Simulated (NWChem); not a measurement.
```csv
,SMILES,formula,geometry optimised at
A,C1CCC1=O,C4H6O,B3LYP/6-31G* (spherical d)
B,F/C=C(/F)[SiH2]F,C2H3F3Si,B3LYP/6-31G* (spherical d)
C,C=CCC=O,C4H6O,B3LYP/6-31G* (spherical d)
D,C=C[Si](F)(F)F,C2H3F3Si,B3LYP/6-31G* (spherical d)
```

**Question.** Rank by solvation free energy in water, lowest first, as NWChem gives it at B3LYP/6-31G* with SMD on gas-phase geometries. Flexible species stand in one conformer each, which need not be the lowest.

**Answer.** A (-3.4 kcal/mol), C (-2.2 kcal/mol), D (0.8 kcal/mol), B (2.0 kcal/mol)
